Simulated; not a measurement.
Effect of the nuclear size on neutral roentgenium, [Rn] 5f14 6d10 7s1. All-electron calculation, Dirac Kohn-Sham, LDA (Slater exchange, Perdew-Wang correlation), spin-unpolarised, spherical densities, finite nucleus; Fermi nuclear charge, rms radius 6.05 fm. Program: a radial shooting solver on a logarithmic mesh with Libxc functionals. The rms radius is varied about that value; shifts are against it.

rms radius (fm),total energy shift (eV),density at nucleus (e/bohr^3),1s1/2 shift (meV),2s1/2 shift (meV),6s1/2 shift (meV),6p1/2 shift (meV),7s1/2 shift (meV),6d5/2 shift (meV),7p1/2 (empty) shift (meV)
5.2836,-580,3.599e+07,-208000,-43700,-217,-30.9,-22.7,4.09,-0.873
5.5075,-412,3.467e+07,-147000,-31000,-154,-22.0,-16.1,2.91,-0.621
6.0522,0,3.183e+07,0.000,0.000,0.000,0.000,0.000,0.000,0.000
6.3851,254,3.032e+07,90800,19100,94.7,13.6,9.91,-1.79,0.385
7.2021,881,2.718e+07,316000,66300,329,47.4,34.4,-6.22,1.35

Slopes of the eigenvalues against <r^2> in GHz/fm^2, as finite differences over the two radii next to the reference (eigenvalue slopes, not the field-shift constants of lines): 1s1/2 5520000, 2s1/2 1160000, 6s1/2 5760, 6p1/2 823, 7s1/2 603, 6d5/2 -109, 7p1/2 (empty) 23.3.

Time and hardware: 5 timed runs behind this needed 0.22 s of wall time each, on one thread (processor not recorded).
